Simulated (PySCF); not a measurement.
PySCF input file for phosphoric acid (H₃O₄P), SMILES O=P(O)(O)O, PBE/def2-TZVP. Coordinates come from a TPSSh-D3(BJ)/def2-SVP optimisation. Other conformers were not sampled.

```python
import numpy as np
from pyscf import gto, scf, dft, lo
from pyscf.data import radii
from pyscf.prop.polarizability import rks as pol

mol = gto.M(
    atom='''
    O     1.18943124    0.81764284    0.60087527
    P     0.00000000    0.00000000   -0.12255533
    O    -0.00000003   -0.00000001   -1.60570924
    O     0.11338385   -1.43889909    0.60087529
    O    -1.30281507    0.62125625    0.60087530
    H     1.41636179    1.61076315    0.08766568
    H     0.68678091   -2.03198686    0.08766572
    H    -2.10314270    0.42122372    0.08766574
    ''',
    basis='def2-TZVP',
    charge=0,
    spin=0,
    symmetry=True,
    max_memory=1600,
    verbose=4,
)
mf = dft.RKS(mol, xc='pbe').density_fit(auxbasis='def2-universal-jkfit')
mf.grids.level = 3
mf.conv_tol = 1e-10
mf.max_cycle = 100
mf.kernel()
mf.analyze()

# [left out here: the lines that compute and print the populations, bond orders and multipoles]
```

Log of the run:

```
PySCF version 2.14.0

[INPUT] verbose = 4
[INPUT] num. atoms = 8
[INPUT] num. electrons = 50
[INPUT] charge = 0
[INPUT] spin (= nelec alpha-beta = 2S) = 0
[INPUT] symmetry True subgroup None
[INPUT] Mole.unit = angstrom
[INPUT] Symbol           X                Y                Z      unit          X                Y                Z       unit  Magmom
[INPUT]  1 O      1.189431240000   0.817642840000   0.600875270000 AA    2.247699287602   1.545121035312   1.135489695324 Bohr   0.0
[INPUT]  2 P      0.000000000000   0.000000000000  -0.122555330000 AA    0.000000000000   0.000000000000  -0.231596008806 Bohr   0.0
[INPUT]  3 O     -0.000000030000  -0.000000010000  -1.605709240000 AA   -0.000000056692  -0.000000018897  -3.034350699284 Bohr   0.0
[INPUT]  4 O      0.113383850000  -1.438899090000   0.600875290000 AA    0.214264423449  -2.719125200986   1.135489733119 Bohr   0.0
[INPUT]  5 O     -1.302815070000   0.621256250000   0.600875300000 AA   -2.461963673256   1.174004165674   1.135489752016 Bohr   0.0
[INPUT]  6 H      1.416361790000   1.610763150000   0.087665680000 AA    2.676535876399   3.043901205042   0.165664125724 Bohr   0.0
[INPUT]  7 H      0.686780910000  -2.031986860000   0.087665720000 AA    1.297827827480  -3.839898654115   0.165664201313 Bohr   0.0
[INPUT]  8 H     -2.103142700000   0.421223720000   0.087665740000 AA   -3.974363703878   0.795997467970   0.165664239107 Bohr   0.0

nuclear repulsion = 277.286688263713
point group symmetry = C3, use subgroup C1
symmetry origin: [-3.02356177e-09 -2.64561659e-09  5.66917840e-09]
symmetry axis x: [ 9.71460319e-01 -2.37202125e-01  3.71076545e-08]
symmetry axis y: [2.37202125e-01 9.71460319e-01 5.66117302e-09]
symmetry axis z: [-3.73914561e-08  3.30240968e-09  1.00000000e+00]
num. orbitals of irrep A = 179
number of shells = 69
number of NR pGTOs = 271
number of NR cGTOs = 179
basis = def2-TZVP
ecp = {}


[settings echo left out]
init E= -644.657898415445
  HOMO = -0.41367770515815  LUMO = -0.0616396062740421  gap/eV = 9.57944
cycle= 1 E= -643.497585728522  delta_E= 1.16  |g|= 1.49  |ddm|= 2.59
  HOMO = -0.0905565142545212  LUMO = -0.000903157656068743  gap/eV = 2.43959
cycle= 2 E= -642.216308675665  delta_E= 1.28  |g|= 2.96  |ddm|= 2.74
  HOMO = -0.275675236852066  LUMO = -0.0212769037824923  gap/eV = 6.92253
cycle= 3 E= -643.818058701533  delta_E= -1.6  |g|= 0.546  |ddm|= 2.18
  HOMO = -0.259997523808768  LUMO = -0.0305998467155817  gap/eV = 6.24223
cycle= 4 E= -643.870473146167  delta_E= -0.0524  |g|= 0.171  |ddm|=  0.4
  HOMO = -0.26855048263626  LUMO = -0.0300196437072344  gap/eV = 6.49075
cycle= 5 E= -643.874969359265  delta_E= -0.0045  |g|= 0.0453  |ddm|= 0.105
  HOMO = -0.262770082871162  LUMO = -0.0281843481197299  gap/eV = 6.38340
cycle= 6 E= -643.875404703883  delta_E= -0.000435  |g|= 0.0103  |ddm|= 0.0435
  HOMO = -0.263807482372882  LUMO = -0.0283336230886917  gap/eV = 6.40757
cycle= 7 E= -643.875425021401  delta_E= -2.03e-05  |g|= 0.00155  |ddm|= 0.00639
  HOMO = -0.263978886340824  LUMO = -0.0283344388689883  gap/eV = 6.41221
cycle= 8 E= -643.875425447899  delta_E= -4.26e-07  |g|= 0.000174  |ddm|= 0.00105
  HOMO = -0.263973547658652  LUMO = -0.0283351732953818  gap/eV = 6.41205
cycle= 9 E= -643.875425452942  delta_E= -5.04e-09  |g|= 2.67e-05  |ddm|= 0.000128
  HOMO = -0.263973915398119  LUMO = -0.0283362603770385  gap/eV = 6.41203
cycle= 10 E= -643.875425453032  delta_E= -8.98e-11  |g|= 1.39e-05  |ddm|= 2.32e-05
  HOMO = -0.263974268020902  LUMO = -0.0283357650908513  gap/eV = 6.41205
cycle= 11 E= -643.875425453069  delta_E= -3.75e-11  |g|= 2.26e-06  |ddm|= 9.22e-06
  HOMO = -0.263974693845769  LUMO = -0.0283358172781902  gap/eV = 6.41206
Extra cycle  E= -643.875425453064  delta_E= 5.23e-12  |g|= 5.09e-06  |ddm|= 4.04e-06
converged SCF energy = -643.875425453064
**** SCF Summaries ****
Total Energy =                        -643.875425453064167
Nuclear Repulsion Energy =             277.286688263713131
One-electron Energy =                -1440.134531739544400
Two-electron Energy =                  518.972418022767101
Two-electron Coulomb Energy =          577.412509459292778
DFT Exchange-Correlation Energy =      -58.440091436525705
HOMO-LUMO gap [eV] =                     6.412060431599518
**** MO energy ****
MO #1   energy= -76.4288857831143  occ= 2
MO #2   energy= -18.7962989467911  occ= 2
MO #3   energy= -18.7962907507119  occ= 2
MO #4   energy= -18.7962891658307  occ= 2
MO #5   energy= -18.7214735263757  occ= 2
MO #6   energy= -6.41277756126697  occ= 2
MO #7   energy= -4.6301502370865   occ= 2
MO #8   energy= -4.63014872096122  occ= 2
MO #9   energy= -4.62774902301381  occ= 2
MO #10  energy= -1.01636217054727  occ= 2
MO #11  energy= -0.958079205148246 occ= 2
MO #12  energy= -0.958078606372726 occ= 2
MO #13  energy= -0.882488896561853 occ= 2
MO #14  energy= -0.604614418531639 occ= 2
MO #15  energy= -0.506472278075647 occ= 2
MO #16  energy= -0.506471467911031 occ= 2
MO #17  energy= -0.428005966792588 occ= 2
[...]
MO #173 energy= 7.71240284178831   occ= 0
MO #174 energy= 7.98400976200593   occ= 0
MO #175 energy= 16.4629053357407   occ= 0
MO #176 energy= 43.0505806891064   occ= 0
MO #177 energy= 43.0505818786365   occ= 0
MO #178 energy= 43.1151426897248   occ= 0
MO #179 energy= 43.2065021978919   occ= 0
 ** Mulliken pop on meta-lowdin orthogonal AOs  **
 ** Mulliken pop  **
pop of  0 O 1s            1.99993
pop of  0 O 2s            1.66461
pop of  0 O 3s            0.00474
pop of  0 O 4s            0.00175
pop of  0 O 5s            0.00020
pop of  0 O 2px           1.69041
pop of  0 O 2py           1.53120
pop of  0 O 2pz           1.74505
pop of  0 O 3px           0.00479
pop of  0 O 3py           0.00619
pop of  0 O 3pz           0.00287
pop of  0 O 4px           0.00153
pop of  0 O 4py           0.00087
pop of  0 O 4pz           0.00119
pop of  0 O 3dxy          0.00254
pop of  0 O 3dyz          0.00469
pop of  0 O 3dz^2         0.00328
pop of  0 O 3dxz          0.00456
pop of  0 O 3dx2-y2       0.00239
pop of  0 O 4dxy          0.00042
pop of  0 O 4dyz          0.00040
pop of  0 O 4dz^2         0.00046
pop of  0 O 4dxz          0.00056
pop of  0 O 4dx2-y2       0.00039
pop of  0 O 4f-3          0.00033
pop of  0 O 4f-2          0.00035
pop of  0 O 4f-1          0.00005
pop of  0 O 4f+0          0.00021
pop of  0 O 4f+1          0.00008
pop of  0 O 4f+2          0.00016
pop of  0 O 4f+3          0.00028
pop of  1 P 1s            1.99983
pop of  1 P 2s            1.98335
pop of  1 P 3s            0.95832
pop of  1 P 4s            0.01435
pop of  1 P 5s            0.00079
pop of  1 P 2px           1.99978
pop of  1 P 2py           1.99978
pop of  1 P 2pz           1.99979
pop of  1 P 3px           0.71613
pop of  1 P 3py           0.71613
pop of  1 P 3pz           0.64894
pop of  1 P 4px           0.01086
pop of  1 P 4py           0.01086
pop of  1 P 4pz           0.02452
pop of  1 P 5px           0.00394
pop of  1 P 5py           0.00394
pop of  1 P 5pz           0.00643
pop of  1 P 6px           0.00046
pop of  1 P 6py           0.00046
pop of  1 P 6pz           0.00067
pop of  1 P 3dxy          0.02434
pop of  1 P 3dyz          0.03116
pop of  1 P 3dz^2         0.01324
pop of  1 P 3dxz          0.03116
pop of  1 P 3dx2-y2       0.02434
pop of  1 P 4dxy          0.00392
pop of  1 P 4dyz          0.00767
pop of  1 P 4dz^2         0.00724
pop of  1 P 4dxz          0.00767
pop of  1 P 4dx2-y2       0.00392
pop of  1 P 4f-3          0.00087
pop of  1 P 4f-2          0.00069
pop of  1 P 4f-1          0.00176
pop of  1 P 4f+0          0.00155
pop of  1 P 4f+1          0.00176
pop of  1 P 4f+2          0.00069
pop of  1 P 4f+3          0.00194
pop of  2 O 1s            1.99993
pop of  2 O 2s            1.76826
pop of  2 O 3s            0.00646
pop of  2 O 4s            0.00213
pop of  2 O 5s            0.00015
pop of  2 O 2px           1.72306
pop of  2 O 2py           1.72306
pop of  2 O 2pz           1.54540
pop of  2 O 3px           0.00402
pop of  2 O 3py           0.00402
pop of  2 O 3pz           0.00091
pop of  2 O 4px           0.00030
pop of  2 O 4py           0.00030
pop of  2 O 4pz           0.00231
pop of  2 O 3dxy          0.00014
pop of  2 O 3dyz          0.00615
pop of  2 O 3dz^2         0.01112
pop of  2 O 3dxz          0.00615
pop of  2 O 3dx2-y2       0.00014
pop of  2 O 4dxy          0.00006
pop of  2 O 4dyz          0.00084
pop of  2 O 4dz^2         0.00127
pop of  2 O 4dxz          0.00084
pop of  2 O 4dx2-y2       0.00006
pop of  2 O 4f-3          0.00000
pop of  2 O 4f-2          0.00001
pop of  2 O 4f-1          0.00038
pop of  2 O 4f+0          0.00073
pop of  2 O 4f+1          0.00038
pop of  2 O 4f+2          0.00001
pop of  2 O 4f+3          0.00000
pop of  3 O 1s            1.99993
pop of  3 O 2s            1.66461
pop of  3 O 3s            0.00474
pop of  3 O 4s            0.00175
pop of  3 O 5s            0.00020
pop of  3 O 2px           1.74677
pop of  3 O 2py           1.47483
pop of  3 O 2pz           1.74505
pop of  3 O 3px           0.00539
pop of  3 O 3py           0.00559
pop of  3 O 3pz           0.00287
pop of  3 O 4px           0.00044
pop of  3 O 4py           0.00196
pop of  3 O 4pz           0.00119
pop of  3 O 3dxy          0.00231
pop of  3 O 3dyz          0.00483
pop of  3 O 3dz^2         0.00328
pop of  3 O 3dxz          0.00441
pop of  3 O 3dx2-y2       0.00262
pop of  3 O 4dxy          0.00040
pop of  3 O 4dyz          0.00050
pop of  3 O 4dz^2         0.00046
pop of  3 O 4dxz          0.00046
pop of  3 O 4dx2-y2       0.00040
pop of  3 O 4f-3          0.00033
pop of  3 O 4f-2          0.00030
pop of  3 O 4f-1          0.00008
pop of  3 O 4f+0          0.00021
pop of  3 O 4f+1          0.00006
pop of  3 O 4f+2          0.00021
pop of  3 O 4f+3          0.00028
pop of  4 O 1s            1.99993
pop of  4 O 2s            1.66461
pop of  4 O 3s            0.00474
pop of  4 O 4s            0.00175
pop of  4 O 5s            0.00020
pop of  4 O 2px           1.39523
pop of  4 O 2py           1.82637
pop of  4 O 2pz           1.74505
pop of  4 O 3px           0.00629
pop of  4 O 3py           0.00469
pop of  4 O 3pz           0.00287
pop of  4 O 4px           0.00163
pop of  4 O 4py           0.00076
pop of  4 O 4pz           0.00119
pop of  4 O 3dxy          0.00255
pop of  4 O 3dyz          0.00435
pop of  4 O 3dz^2         0.00328
pop of  4 O 3dxz          0.00490
pop of  4 O 3dx2-y2       0.00238
pop of  4 O 4dxy          0.00038
pop of  4 O 4dyz          0.00054
pop of  4 O 4dz^2         0.00046
pop of  4 O 4dxz          0.00042
pop of  4 O 4dx2-y2       0.00042
pop of  4 O 4f-3          0.00033
pop of  4 O 4f-2          0.00012
pop of  4 O 4f-1          0.00007
pop of  4 O 4f+0          0.00021
pop of  4 O 4f+1          0.00006
pop of  4 O 4f+2          0.00040
pop of  4 O 4f+3          0.00028
pop of  5 H 1s            0.61480
pop of  5 H 2s            0.00827
pop of  5 H 3s            0.00633
pop of  5 H 2px           0.00135
pop of  5 H 2py           0.00096
pop of  5 H 2pz           0.00123
pop of  6 H 1s            0.61480
pop of  6 H 2s            0.00827
pop of  6 H 3s            0.00633
pop of  6 H 2px           0.00129
pop of  6 H 2py           0.00101
pop of  6 H 2pz           0.00123
pop of  7 H 1s            0.61480
pop of  7 H 2s            0.00827
pop of  7 H 3s            0.00633
pop of  7 H 2px           0.00082
pop of  7 H 2py           0.00148
pop of  7 H 2pz           0.00123
 [note: PySCF takes these on meta-Lowdin orbitals]
 ** Mulliken atomic charges  **
charge of    0O =     -0.67646
charge of    1P =      1.73680
charge of    2O =     -0.80862
charge of    3O =     -0.67646
charge of    4O =     -0.67646
charge of    5H =      0.36707
charge of    6H =      0.36707
charge of    7H =      0.36707
Dipole moment(X, Y, Z, Debye): -0.00002, -0.00001,  0.28886
Mulliken charges [-0.4034  0.6691 -0.4617 -0.4034 -0.4034  0.3342  0.3342  0.3342] spin [0. 0. 0. 0. 0. 0. 0. 0.]
lowdin charges [-0.1113  0.029  -0.2551 -0.1113 -0.1113  0.1866  0.1866  0.1866] spin [0. 0. 0. 0. 0. 0. 0. 0.]
meta_lowdin charges [-0.6765  1.7368 -0.8086 -0.6765 -0.6765  0.3671  0.3671  0.3671] spin [0. 0. 0. 0. 0. 0. 0. 0.]
IAO charges [-0.7412  1.9516 -0.8872 -0.7412 -0.7412  0.3864  0.3864  0.3864] spin [0. 0. 0. 0. 0. 0. 0. 0.]
bond order O1-P2: Mayer 1.229, Wiberg (Lowdin) 1.604
bond order P2-O3: Mayer 2.086, Wiberg (Lowdin) 2.482
bond order P2-O4: Mayer 1.229, Wiberg (Lowdin) 1.604
bond order P2-O5: Mayer 1.229, Wiberg (Lowdin) 1.604
bond order O1-H6: Mayer 0.862, Wiberg (Lowdin) 1.012
bond order O4-H7: Mayer 0.862, Wiberg (Lowdin) 1.012
bond order O5-H8: Mayer 0.862, Wiberg (Lowdin) 1.012
dipole / D [-0.     -0.      0.2889] traceless quadrupole (Buckingham) / D A [[  7.628   0.     -0.   ]
 [  0.      7.628  -0.   ]
 [ -0.     -0.    -15.256]]
ESP charges [-0.5005  0.8825 -0.6042 -0.493  -0.4971  0.4059  0.4022  0.4042]
Isotropic polarizability 35.8802407805
Polarizability anisotropy 0.271014379172
```

The calculation finished and met its thresholds.
